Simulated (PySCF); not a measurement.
One of the candidates below gave these computed data.

All candidates are C4H10FNSi3.

| technique | computed result |
| --- | --- |
| Rotational structure | rotational constants A, B, C: 1.489, 0.489, 0.424 GHz [GFN2-xTB] |
| 1H NMR | chemical shifts (computed TMS as zero) by class: 7.13 (1 H), 4.69 (2 H), 4.41 (2 H), 4.04 (2 H), 0.34 (3 H) ppm [GIAO PBE0/pcSseg-1] |
| NMR, other nuclei | isotropic shieldings of nuclei other than C and H, by class: -97 (1 N), 212 (1 F), 421 (1 Si), 421 (1 Si), 436 (1 Si) ppm [GIAO PBE0/pcSseg-1] |
| Dipole | 3.83 D [PBE0/pcSseg-1] |
| 13C NMR | chemical shifts (computed TMS as zero) by class: 172.0 (1 C), 123.2 (1 C), 105.3 (1 C), -8.4 (1 C) ppm [GIAO PBE0/pcSseg-1] |

Electronic properties: PySCF, gas phase, density fitting. Levels stand in brackets. The structure is a single GFN2-xTB conformer in the gas phase; no vibrational or solvent corrections. NMR classes are plain means over equivalent atoms (diastereotopic ones count apart unless rotation or inversion swaps them), as if these changed places fast.

Problem. Which candidate is it?
A. `C[SiH2][SiH2]/C(=C\F)[SiH2]C#N`
B. `N#C[C@@H]1C[SiH2][SiH2][C@@H](F)[SiH2]1`
C. `F[SiH2]N([SiH3])[SiH]1C=CC=C1`

Solution. A. It is `C[SiH2][SiH2]/C(=C\F)[SiH2]C#N`. Numbering: `[CH3:1][SiH2:2][SiH2:3]/[C:4](=[CH:5]\[F:6])[SiH2:7][C:8]#[N:9]`. Its formula, C4H10FNSi3, gives 3 degrees of unsaturation: 0 rings and 3 π bonds in the structure found. 4 carbons fall into 4 classes; from least to most shielded: vinylic C–F carbon [C5] (172.0 ppm), cyano carbon [C8] (123.2 ppm), fully substituted alkene carbon [C4] (105.3 ppm), Si-methyl carbon [C1] (-8.4 ppm). Hydrogen classes from least to most shielded: 1 H on a vinylic C–F carbon, C5 (7.13 ppm), 2 H on an SiH2 silicon, Si7 (4.69 ppm), 2 H on an SiH2 silicon, Si3 (4.41 ppm), 2 H on an SiH2 silicon, Si2 (4.04 ppm), 3 H on an Si-methyl carbon, C1 (0.34 ppm). The other shieldings belong to: -97 ppm, cyano nitrogen [N9]; 212 ppm, vinyl fluorine [F6]; 421 ppm, SiH2 silicon [Si7]; 421 ppm, SiH2 silicon [Si2]; 436 ppm, SiH2 silicon [Si3]. The optimised geometry has point group C1 and is an asymmetric top.

The others, at the same levels:
- `F[SiH2]N([SiH3])[SiH]1C=CC=C1` fails: it has 2 carbon classes against 4; its computed 13C shifts are 156.7 (2 C), 136.0 (2 C) ppm, 1H shifts are 7.27 (2 H), 6.15 (2 H), 5.29 (1 H), 5.05 (2 H), 4.60 (3 H) ppm and rotational constant A is 1.857 GHz (against 1.489 GHz).
- `N#C[C@@H]1C[SiH2][SiH2][C@@H](F)[SiH2]1` fails: its computed 13C shifts are 126.7 (1 C), 82.0 (1 C), 14.0 (1 C), 6.9 (1 C) ppm, 1H shifts are 5.66 (1 H), 4.64 (1 H), 4.26 (1 H), 4.23 (1 H), 4.23 (1 H), 4.10 (1 H), 4.03 (1 H), 2.11 (1 H), 1.94 (1 H), 1.26 (1 H) ppm and rotational constant A is 1.411 GHz (against 1.489 GHz).

Each candidate is one conformer, not necessarily the lowest. Dipoles, sizes and rotational constants follow the conformer. The torsions of the flexible species, by atom-mapped SMILES:
- `[CH3:1][SiH2:2][SiH2:3]/[C:4](=[CH:5]\[F:6])[SiH2:7][C:8]#[N:9]`: C1–Si2–Si3–C4 138°, Si2–Si3–C4–C5 -70°, Si3–C4–Si7–C8 56°
- `[F:1][SiH2:2][N:3]([SiH3:4])[SiH:5]1[CH:6]=[CH:7][CH:8]=[CH:9]1`: F1–Si2–N3–Si4 -81°, Si2–N3–Si5–C6 -120°

The conformers of `N#C[C@@H]1C[SiH2][SiH2][C@@H](F)[SiH2]1` aren't listed.

Time and hardware: 3 timed runs behind this (PBE0/pcSseg-1 NMR shielding; inputs of 19 atoms) needed 50 to 98 s of wall time each, on one thread of Arm Neoverse N1 or Arm Neoverse V1. The hosts were shared with other jobs, which can slow a run.
